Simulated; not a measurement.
`[CH3][GeH2][Ga]([CH2]O)[Zn][Br]`. Total charge 0; spin multiplicity 1.

```xyz
15

C    -1.272   -0.095   -2.502
Ge   -1.825    0.076   -0.624
Ga    0.025    0.071    0.992
C     1.904   -0.104    0.346
O     2.773   -0.080    1.468
Zn   -0.143    0.260    3.410
Br   -0.318    0.438    5.673
H    -0.733   -1.031   -2.655
H    -0.618    0.732   -2.782
H    -2.146   -0.085   -3.155
H    -2.641    1.380   -0.465
H    -2.800   -1.076   -0.288
H     1.997   -1.039   -0.227
H     2.115    0.716   -0.357
H     3.682   -0.163    1.165
```

**Question.** List the harmonic frequencies (cm⁻¹, unscaled) at PBE0-D4/def2-TZVP. (Best estimate.)

**Answer.** Computed: 16, 22, 44, 48, 58, 79, 105, 114, 136, 169, 226, 293, 303, 322, 339, 542, 574, 592, 638, 645, 828, 867, 871, 1058, 1158, 1219, 1259, 1328, 1456, 1458, 1468, 2099, 2103, 2973, 3010, 3062, 3154, 3154, 3834.

**Question.** Is this a minimum?

**Answer.** Yes, all 39 modes are real.

**Question.** Give the ideal-gas thermochemistry at 298.15 K and 1 bar (rigid rotor, harmonic oscillator; point group Cs, symmetry number 1).

**Answer.** Zero-point energy 249.0 kJ/mol; H(298) − E = 287.9 kJ/mol; entropy 546.1 J/(mol·K), of which translation 181.4, rotation 138.2, vibration 226.5; G(298) − E = 125.0 kJ/mol. Modes under 100 cm⁻¹ are hindered rotations or soft bends, so the harmonic entropy is rough.

Wall-clock times of runs on this molecule (15 atoms): PBE0-D4/def2-TZVP relaxation, 4.1 min; PBE0-D4/def2-TZVP vibrational analysis, 4.4 min. They ran on one NVIDIA H100 GPU, with 5 threads of AMD EPYC 7R13. The hosts and some GPUs were shared with other jobs. The program was a development build.
